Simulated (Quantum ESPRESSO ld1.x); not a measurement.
The run below uses ld1.x (Quantum ESPRESSO 7.5).

```
 &input
    atom='Fm',
    iswitch=1,
    rel=2,
    dft='PBESOL',
    config='[Rn] 5f4',
    rel_dist='average',
    verbosity='high',
    lsmall=.true.,
    prefix='ld1',
    max_out_wfc=37,
    file_charge='ld1.rho',
 /
```

Command: `OMP_NUM_THREADS=1 ld1.x < ld1.in > ld1.out`

It prints (banner and zero overlaps left out):

```
     Program LD1 v.7.5 starts

     --------------------------- All-electron run ----------------------------

     dirac relativistic calculation

     atomic number is100.00
     dft =PBESOL   lsd =0 sic =0 latt =0  beta=0.20 tr2=1.0E-14
     Exchange-correlation= PBESOL
                           (   1   4  10   8   0   0   0)
     mesh =2153 r(mesh) = 100.56757 a.u. xmin = -8.00 dx = 0.00800
     1 Ry =  13.60569312 eV, c = 137.03599908

     n l j   nl                  e(Ry)          e(Ha)          e(eV)
     Spin orbit split results
     1 0 0.5 1S 1( 2.00)  -10488.822949979   -5244.411474990-142707.7062788
     2 0 0.5 2S 1( 2.00)   -2034.843820269   -1017.421910135 -27685.4605718
     2 1 0.5 2P 1( 2.00)   -1966.484833017    -983.242416509 -26755.3891691
     2 1 1.5 2P 1( 4.00)   -1536.335592666    -768.167796333 -20902.9106077
     3 0 0.5 3S 1( 2.00)    -537.212471061    -268.606235530  -7309.1480231
     3 1 0.5 3P 1( 2.00)    -506.384779878    -253.192389939  -6889.7159172
     3 1 1.5 3P 1( 4.00)    -405.098229274    -202.549114637  -5511.6421922
     4 0 0.5 4S 1( 2.00)    -153.306472363     -76.653236181  -2085.8408167
     4 1 0.5 4P 1( 2.00)    -139.141504671     -69.570752336  -1893.1166132
     4 1 1.5 4P 1( 4.00)    -111.594596218     -55.797298109  -1518.3218303
     3 2 1.5 3D 1( 4.00)    -358.410782942    -179.205391471  -4876.4271247
     3 2 2.5 3D 1( 6.00)    -338.991524448    -169.495762224  -4612.2146529
     5 0 0.5 5S 1( 2.00)     -45.575211434     -22.787605717   -620.0823408
     5 1 0.5 5P 1( 2.00)     -39.713750739     -19.856875369   -540.3331053
     5 1 1.5 5P 1( 4.00)     -32.392105685     -16.196052842   -440.7170496
     4 2 1.5 4D 1( 4.00)     -89.744637341     -44.872318670  -1221.0379951
     4 2 2.5 4D 1( 6.00)     -84.861617151     -42.430808575  -1154.6011209
     6 0 0.5 6S 1( 2.00)     -15.958290171      -7.979145086   -217.1235988
     5 2 1.5 5D 1( 4.00)     -23.834488749     -11.917244375   -324.2847397
     5 2 2.5 5D 1( 6.00)     -22.705285489     -11.352642744   -308.9211466
     4 3 2.5 4F 1( 6.00)     -56.093281590     -28.046640795   -763.1879756
     4 3 3.5 4F 1( 8.00)     -54.733715111     -27.366857555   -744.6901313
     6 1 0.5 6P 1( 2.00)     -13.865342998      -6.932671499   -188.6476019
     6 1 1.5 6P 1( 4.00)     -12.068833889      -6.034416944   -164.2048502
     5 3 2.5 5F 1( 1.71)     -12.873437474      -6.436718737   -175.1520397
     5 3 3.5 5F 1( 2.29)     -12.656695243      -6.328347622   -172.2031114
     Averaged results
     1 0     1S 1( 2.00)  -10488.822949979   -5244.411474990-142707.7062788
     2 0     2S 1( 2.00)   -2034.843820269   -1017.421910135 -27685.4605718
     2 1     2P 1( 6.00)   -1679.718672783    -839.859336392 -22853.7367949
     3 0     3S 1( 2.00)    -537.212471061    -268.606235530  -7309.1480231
     3 1     3P 1( 6.00)    -438.860412808    -219.430206404  -5971.0001005
     4 0     4S 1( 2.00)    -153.306472363     -76.653236181  -2085.8408167
     4 1     4P 1( 6.00)    -120.776899036     -60.388449518  -1643.2534246
     3 2     3D 1(10.00)    -346.759227845    -173.379613923  -4717.8996416
     5 0     5S 1( 2.00)     -45.575211434     -22.787605717   -620.0823408
     5 1     5P 1( 6.00)     -34.832654036     -17.416327018   -473.9224015
     4 2     4D 1(10.00)     -86.814825227     -43.407412613  -1181.1758706
     6 0     6S 1( 2.00)     -15.958290171      -7.979145086   -217.1235988
     5 2     5D 1(10.00)     -23.156966793     -11.578483396   -315.0665838
     4 3     4F 1(14.00)     -55.316386459     -27.658193230   -752.6177788
     6 1     6P 1( 6.00)     -12.667670259      -6.333835129   -172.3524341
     5 3     5F 1( 4.00)     -12.749584771      -6.374792385   -173.4669378

     final scf error:  7.3E-15 reached in  33 iterations

     Etot =  -69775.188522 Ry,  -34887.594261 Ha, -949339.802627 eV

     Ekin =   90521.784167 Ry,   45260.892084 Ha, 1231611.616322 eV
     Encl = -183662.141988 Ry,  -91831.070994 Ha,-2498850.742196 eV
     Eh   =   24456.175884 Ry,   12228.087942 Ha,  332743.224039 eV
     Exc  =   -1091.006585 Ry,    -545.503293 Ha,  -14843.900792 eV

     normalization and overlap integrals

     s(1S/1S) =  1.000000  <r> =   0.0120  <r2> =    0.0002  r(max) =   0.0069
     LC norm =  0.84396275 + SC norm =  0.15603725 =  1.00000000
     s(2S/2S) =  1.000000  <r> =   0.0494  <r2> =    0.0030  r(max) =   0.0422
     LC norm =  0.96260104 + SC norm =  0.03739896 =  1.00000000
     s(2P/2P) =  1.000000  <r> =   0.0395  <r2> =    0.0020  r(max) =   0.0302
     LC norm =  0.96248125 + SC norm =  0.03751875 =  1.00000000
     s(2P/2P) =  1.000000  <r> =   0.0509  <r2> =    0.0032  r(max) =   0.0396
     LC norm =  0.96951935 + SC norm =  0.03048065 =  1.00000000
     s(3S/3S) =  1.000000  <r> =   0.1292  <r2> =    0.0193  r(max) =   0.1204
     LC norm =  0.98702331 + SC norm =  0.01297669 =  1.00000000
     s(3P/3P) =  1.000000  <r> =   0.1208  <r2> =    0.0172  r(max) =   0.1111
     LC norm =  0.98707246 + SC norm =  0.01292754 =  1.00000000
     s(3P/3P) =  1.000000  <r> =   0.1412  <r2> =    0.0232  r(max) =   0.1304
     LC norm =  0.98915508 + SC norm =  0.01084492 =  1.00000000
     s(4S/4S) =  1.000000  <r> =   0.2787  <r2> =    0.0879  r(max) =   0.2679
     LC norm =  0.99513048 + SC norm =  0.00486952 =  1.00000000
     s(4P/4P) =  1.000000  <r> =   0.2758  <r2> =    0.0868  r(max) =   0.2615
     LC norm =  0.99523903 + SC norm =  0.00476097 =  1.00000000
     s(4P/4P) =  1.000000  <r> =   0.3147  <r2> =    0.1125  r(max) =   0.2996
     LC norm =  0.99604238 + SC norm =  0.00395762 =  1.00000000
     s(3D/3D) =  1.000000  <r> =   0.1211  <r2> =    0.0172  r(max) =   0.1001
     LC norm =  0.98925743 + SC norm =  0.01074257 =  1.00000000
     s(3D/3D) =  1.000000  <r> =   0.1270  <r2> =    0.0188  r(max) =   0.1051
     LC norm =  0.98974519 + SC norm =  0.01025481 =  1.00000000
     s(5S/5S) =  1.000000  <r> =   0.5631  <r2> =    0.3545  r(max) =   0.5416
     LC norm =  0.99828343 + SC norm =  0.00171657 =  1.00000000
     s(5P/5P) =  1.000000  <r> =   0.5792  <r2> =    0.3766  r(max) =   0.5548
     LC norm =  0.99838651 + SC norm =  0.00161349 =  1.00000000
     s(5P/5P) =  1.000000  <r> =   0.6560  <r2> =    0.4823  r(max) =   0.6255
     LC norm =  0.99867605 + SC norm =  0.00132395 =  1.00000000
     s(4D/4D) =  1.000000  <r> =   0.3082  <r2> =    0.1094  r(max) =   0.2856
     LC norm =  0.99625792 + SC norm =  0.00374208 =  1.00000000
     s(4D/4D) =  1.000000  <r> =   0.3193  <r2> =    0.1172  r(max) =   0.2973
     LC norm =  0.99644118 + SC norm =  0.00355882 =  1.00000000
     s(6S/6S) =  1.000000  <r> =   1.1248  <r2> =    1.4031  r(max) =   1.0777
     LC norm =  0.99945799 + SC norm =  0.00054201 =  1.00000000
     s(5D/5D) =  1.000000  <r> =   0.7067  <r2> =    0.5648  r(max) =   0.6563
     LC norm =  0.99887457 + SC norm =  0.00112543 =  1.00000000
     s(5D/5D) =  1.000000  <r> =   0.7306  <r2> =    0.6032  r(max) =   0.6776
     LC norm =  0.99893516 + SC norm =  0.00106484 =  1.00000000
     s(4F/4F) =  1.000000  <r> =   0.3017  <r2> =    0.1057  r(max) =   0.2473
     LC norm =  0.99678093 + SC norm =  0.00321907 =  1.00000000
     s(4F/4F) =  1.000000  <r> =   0.3069  <r2> =    0.1093  r(max) =   0.2513
     LC norm =  0.99685637 + SC norm =  0.00314363 =  1.00000000
     s(6P/6P) =  1.000000  <r> =   1.1963  <r2> =    1.5899  r(max) =   1.1398
     LC norm =  0.99951742 + SC norm =  0.00048258 =  1.00000000
     s(6P/6P) =  1.000000  <r> =   1.3425  <r2> =    1.9987  r(max) =   1.2851
     LC norm =  0.99960262 + SC norm =  0.00039738 =  1.00000000
     s(5F/5F) =  1.000000  <r> =   0.8764  <r2> =    0.8844  r(max) =   0.7640
     LC norm =  0.99927185 + SC norm =  0.00072815 =  1.00000000
     s(5F/5F) =  1.000000  <r> =   0.8902  <r2> =    0.9119  r(max) =   0.7763
     LC norm =  0.99929161 + SC norm =  0.00070839 =  1.00000000

     LC charge = 89.07125128 + SC charge =  0.92874872 = 90.00000000

     ------------------------ End of All-electron run ------------------------
```

Run on one thread of a shared host, so times are rough (Intel(R) Xeon(R) Processor @ 2.60GHz): 0.76 s of CPU time, 0.8 s wall, 33 iterations on 2153 mesh points.
